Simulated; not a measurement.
Consider the redistribution: `[SiH3][O][AlH][Br]` + `C[CH2][Zn][F]` → `[F][Zn][CH2][SiH3]` + `C[O][AlH][Br]`.

Calculated with an electronic-structure code (gas phase, PBE0-D4/def2-TZVP geometries, no zero-point term in ΔE). CBS: MP2 limit from def2 TZ/QZ plus the TZ coupled-cluster correction, frozen cores. Functionals use def2-TZVPP. For Br outer-core shells are correlated without core-valence functions, which leaves a few kJ/mol of doubt a bond. Scalar relativity is left out up to krypton. One conformer a species, not always the lowest.

`[SiH3][O][AlH][Br]`:

```xyz
8

Si   -0.521   -0.819    1.086
O     0.402    0.089    0.095
Al    0.861    1.020   -1.217
Br   -0.649    1.407   -2.837
H    -1.931   -0.844    0.614
H     0.006   -2.208    1.117
H    -0.478   -0.250    2.457
H     2.309    1.604   -1.316
```

`C[CH2][Zn][F]`:

Cartesian coordinates in Å:
```
C -0.594 -0.674 0.723
C -0.346 0.212 -0.494
Zn 1.444 0.910 -0.654
F 3.075 1.547 -0.803
H -0.416 -0.142 1.661
H -1.628 -1.031 0.746
H 0.051 -1.556 0.727
H -0.560 -0.335 -1.417
H -1.025 1.071 -0.488
```

`[F][Zn][CH2][SiH3]`:

Cartesian coordinates in Å:
```
F -0.573 -0.965 -3.433
Zn -0.203 -0.155 -1.923
C 0.203 0.737 -0.278
Si -0.006 -0.345 1.227
H 1.234 1.099 -0.339
H -0.450 1.612 -0.203
H -1.408 -0.837 1.321
H 0.312 0.384 2.487
H 0.890 -1.530 1.141
```

`C[O][AlH][Br]`:

Z-matrix (Å, degrees):
```
C
O 1 1.400
H 1 1.094 2 109.8
H 1 1.094 2 109.8 3 118.7
H 1 1.096 2 112.3 3 -120.6
Al 2 1.672 1 136.8 3 119.9
Br 6 2.257 2 118.8 1 0.0
H 6 1.565 2 119.7 1 -180.0
```

Task: Is it downhill or uphill in electronic energy at CCSD(T)/CBS, and by how much? (Estimate.)

Result: the program gave: Uphill: ΔE = +1.47 eV.

Task: What do these levels give: PBE-D4, ωB97X-V, PBE, HF/def2-TZVPP, MP2/def2-TZVPP, SCS-MP2/def2-TZVPP, CCSD/def2-TZVPP, HF/def2-QZVPP, MP2/def2-QZVPP, HF/CBS(def2), MP2/CBS(def2), CCSD/CBS(def2)? (Best estimate.)

Result: the program gave: PBE-D4 1.31, ωB97X-V 1.40, PBE 1.32, HF/def2-TZVPP 1.55, MP2/def2-TZVPP 1.50, SCS-MP2/def2-TZVPP 1.51, CCSD/def2-TZVPP 1.47, HF/def2-QZVPP 1.56, MP2/def2-QZVPP 1.52, HF/CBS(def2) 1.57, MP2/CBS(def2) 1.52, CCSD/CBS(def2) 1.49 eV.

Largest T1 diagnostic among the species: 0.015.

From PBE to PBE0 (25 % exact exchange), in def2-TZVPP and without D4, ΔE moves by +0.05 eV. In def2-TZVPP, CCSD(T) changes the Hartree–Fock value by −0.11 eV (the triples alone add −0.02 eV) and MP2 by −0.05 eV.

Wall times of runs on species here (8 to 9 atoms): PBE-D4/def2-TZVPP single point (4 runs), 1.9 to 2.2 s each; PBE0-D4/def2-TZVPP single point (4 runs), 2.5 to 3.1 s each; wB97X-V/def2-TZVPP single point (4 runs), 6 to 7 s each; PBE0-D4/def2-TZVP relaxation (4 runs), 16 to 23 s each; CCSD(T)/def2-TZVPP single point (2 runs), 80 to 92 s each; PBE0-D4/def2-TZVP vibrational analysis (3 runs), 93 s to 1.9 min each. They ran on 4 threads of Arm Neoverse V1 or Arm Neoverse V2. The hosts were shared with other jobs. The program was a development build.
